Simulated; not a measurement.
Values are calculated unless marked as measured or tabulated.
Coherent X-ray form factor from a spherical all-electron density. Code: a radial shooting solver on a logarithmic mesh with Libxc functionals. Model: scalar-relativistic Kohn-Sham, LB94 model potential, spin-polarised, spherical densities, finite nucleus; Fermi nuclear charge, rms radius of each element as measured or else 0.836 A^(1/3) + 0.57 fm.

| sin(theta)/lambda (1/angstrom) | f0 (electrons) |
|---|---|
| 0.05 | 62.906 |
| 0.1 | 62.626 |
| 0.15 | 62.163 |
| 0.2 | 61.525 |
| 0.25 | 60.721 |
| 0.3 | 59.763 |
| 0.4 | 57.441 |
| 0.5 | 54.681 |
| 0.6 | 51.615 |
| 0.8 | 45.075 |
| 1 | 38.680 |
| 1.25 | 31.671 |
| 1.5 | 26.099 |
| 2 | 18.891 |

The species is in the configuration that NIST lists as its ground one. Which atom or ion scatters so?

Answer. The berkelium ion Bk34+, [Kr] 4d10 4f14 5s2 5p1. Extrapolating in s^2 from the first two rows gives f0(0) = 63.0, near the electron count 63; among species with that count, the fall with angle is slower the higher Z, and the table is that of Z = 97; from so few rows the species is fixed only to a neighbour or two.

Timing: the run behind this needed 0.32 s of wall time on one thread (processor not recorded).
